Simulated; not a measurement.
Zn+, 29 electrons, occupied as [Ar] 3d10 4d1 (not the ground configuration). All-electron calculation, scalar-relativistic Kohn-Sham, PBE, spin-unpolarised, spherical densities, finite nucleus; Fermi nuclear charge, rms radius 3.9283 fm. Program: a radial shooting solver on a logarithmic mesh with Libxc functionals.

Unscreened Slater integrals over Kohn-Sham orbitals (eV). Empty in this configuration: 4s.

F0(4d,4d): 4.5232
F2(4d,4d): 2.3959
F4(4d,4d): 1.5786
F0(4d,3d): 6.0062
F2(4d,3d): 0.56209
F4(4d,3d): 0.20998
G0(4d,3d): 0.24104
G2(4d,3d): 0.21206
G4(4d,3d): 0.14679
F0(4d,3p): 6.0501
F2(4d,3p): 0.44668
G1(4d,3p): 0.24374
G3(4d,3p): 0.16473
F0(4d,3s): 6.0612
G2(4d,3s): 0.20469
F0(4d,4s): 5.6756
G2(4d,4s): 0.94378
F0(3d,3d): 28.878
F2(3d,3d): 13.112
F4(3d,3d): 8.1103
F0(3d,3p): 31.346
F2(3d,3p): 14.613
G1(3d,3p): 18.053
G3(3d,3p): 10.908
F0(3d,3s): 31.956
G2(3d,3s): 13.643
F0(3d,4s): 13.649
G2(3d,4s): 1.6169
F0(3p,3p): 34.482
F2(3p,3p): 17.184
F0(3p,3s): 35.196
G1(3p,3s): 23.260
F0(3p,4s): 13.941
G1(3p,4s): 0.81729
F0(3s,3s): 35.975
F0(3s,4s): 13.990
G0(3s,4s): 0.58799
F0(4s,4s): 10.784

Derived for the open shells (J is the average intra-shell exchange parameter used in DFT+U). 4d: Racah B = F2/49 - 5 F4/441 = 0.03100 eV, C = 35 F4/441 = 0.1253 eV, C/B = 4.04, F4/F2 = 0.659, J = (F2 + F4)/14 = 0.2839 eV.

Cost: the calculation behind this took 0.1 s (wall time) on one thread of Arm Neoverse V2. The host was shared with other jobs, which can slow a run.
